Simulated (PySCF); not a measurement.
B(F)3(HOMe) (CH4BF3O), SMILES CO.FB(F)F (of its parts, which are bonded in the computed structure), neutral, multiplicity 1. Atoms are numbered in the order given.

```xyz
10

B      0.2073     0.5582    -0.2457
F      1.3366     0.6278    -0.9886
F      0.1909     1.2224     0.9297
F     -0.9575     0.5879    -0.9481
C     -0.9042    -1.5789     0.9019
O      0.2863    -1.0741     0.2700
H     -1.7492    -1.5721     0.1988
H     -1.1074    -0.8942     1.7333
H     -0.7079    -2.5886     1.2865
H      0.5333    -1.6129    -0.4985
```
Charge 0, spin multiplicity 1.

Coordinates come from a r2SCAN-D4/def2-SVP optimisation. The structure was generated by enumeration; whether it is a known compound was not checked.

All values below come from M06-2X/def2-TZVP (PySCF).

ESP charges are fitted to the potential on shells at 1.4 to 2.0 van der Waals radii. Atomic charges (e):

```tsv
atom	ESP fit	IAO	Löwdin	Mulliken	meta-Löwdin
B1	0.79	0.89	-1.37	0.60	?
F2	-0.37	-0.40	0.26	-0.31	-0.37
F3	-0.32	-0.40	0.27	-0.30	-0.37
F4	-0.36	-0.41	0.25	-0.30	-0.38
C5	-0.25	-0.20	-0.29	-0.26	-0.12
O6	-0.41	-0.38	0.26	-0.30	?
H7	0.14	0.16	0.12	0.18	0.13
H8	0.18	0.18	0.14	0.18	0.15
H9	0.15	0.16	0.12	0.15	0.13
H10	0.45	0.40	0.23	0.37	?
```

**Question.** Some entries are withheld; supply them. (The exact figures need the calculation; the answer reports its results.)

**Answer.** 
- B1, meta-Löwdin: 0.80
- O6, meta-Löwdin: -0.36
- H10, meta-Löwdin: 0.38

Computed Mayer and Wiberg (Löwdin basis) orders of the bonds:
```
bond    Mayer  Wiberg
------  -----  ------
B1–F2    1.09    1.98
B1–F3    1.10    1.99
B1–F4    1.06    1.95
B1–O6    0.54    0.88
C5–O6    0.86    1.38
C5–H7    0.96    0.93
C5–H8    0.97    0.92
C5–H9    0.96    0.94
O6–H10   0.85    0.93
```
